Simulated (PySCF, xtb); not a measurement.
C₄H₆BF, SMILES FB1C=CCC1.

GFN2-xTB run with xtb at its own geometry gives an orbital gap of 3.90 eV and a dipole moment of 2.32 D.

Geometry optimised at TPSSh-D3(BJ)/def2-SVP. The structure was generated by enumeration, and PubChem lists no compound with its InChIKey, so it may never have been made. One conformer was computed; it need not be the lowest.

Q: What does M06-2X/def2-TZVP (PySCF) give? (An estimate is asked for; the answer gives what the named calculation found.)

A: gap 8.94 eV (levels -9.08 and -0.14 eV), dipole 2.16 D.
